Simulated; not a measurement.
Reactions of `C[C](=O)[GeH2][F]`.

Gas-phase electronic energies from the program, PBE0-D4/def2-TZVP geometries. CBS: MP2 limit from def2 TZ/QZ plus the TZ coupled-cluster correction, frozen cores. This one scheme is used for every species. DFT in def2-TZVPP. Elements past krypton have def2 core potentials. For Ge, Te outer-core shells are correlated without core-valence functions, which leaves a few kJ/mol of doubt a bond. Scalar relativity is left out up to krypton. Each species was taken in one conformer, which may not be the lowest.

| reaction | PBE-D4 (kJ/mol) | r2SCAN-D4 (kJ/mol) | B2PLYP (kJ/mol) | PBE0-D4 (kJ/mol) | CCSD(T)/CBS(def2) (kJ/mol) |
| --- | --- | --- | --- | --- | --- |
| `C[C](=O)[GeH2][F]` + `C#C` → `C#[C][GeH2][F]` + `CC=O` | -27 | -33 | -40 | -35 | -37 |
| `C[C](=O)[GeH2][F]` + `CN(C)[SiH2]O` → `O[SiH2][GeH2][F]` + `CC(=O)N(C)C` | -24 | -20 | -6 | -23 | -3 |
| `C[C](=O)[GeH2][F]` + H₂O → `[OH][GeH2][F]` + `CC=O` | -49 | -59 | -66 | -55 | -57 |
| `C[C](=O)[GeH2][F]` + `OBCl` → `CC(=O)OBCl` + `[F][GeH3]` | -4 | -13 | -12 | -12 | -7 |
| `C[C](=O)[GeH2][F]` + `BN` → `BNC(C)=O` + `[F][GeH3]` | -15 | -22 | -20 | -23 | -18 |
| `C[C](=O)[GeH2][F]` + `CNC(C)C` → `C[NH][GeH2][F]` + `CC(=O)C(C)C` | -71 | -80 | -83 | -80 | -87 |
| `C[C](=O)[GeH2][F]` + `[CH3][Zn][TeH]` → `[CH3][Zn][Te][GeH2][F]` + `CC=O` | -99 | -105 | -103 | -107 | -108 |
| `C[C](=O)[GeH2][F]` + `N=C[SiH3]` → `[F][GeH2]/[N]=C/[SiH3]` + `CC=O` | -26 | -31 | -36 | -31 | -34 |

Largest T1 diagnostic: 0.015, for `BNC(C)=O`.

Wall times of runs on species here (3 to 16 atoms): PBE0-D4/def2-TZVPP single point (21 runs), 0.2 to 11 s each on 2 to 4 threads, plus one NVIDIA H100 GPU for 3 of the runs; PBE0-D4/def2-TZVP vibrational analysis (17 runs), 0.8 s to 5.4 min each on 2 to 4 threads, plus one NVIDIA H100 GPU for 2 of the runs. They ran on various AMD EPYC, Arm Neoverse and Intel Xeon processors (where recorded). Some hosts and some GPUs were shared, so the times are rough. The program was a development build.
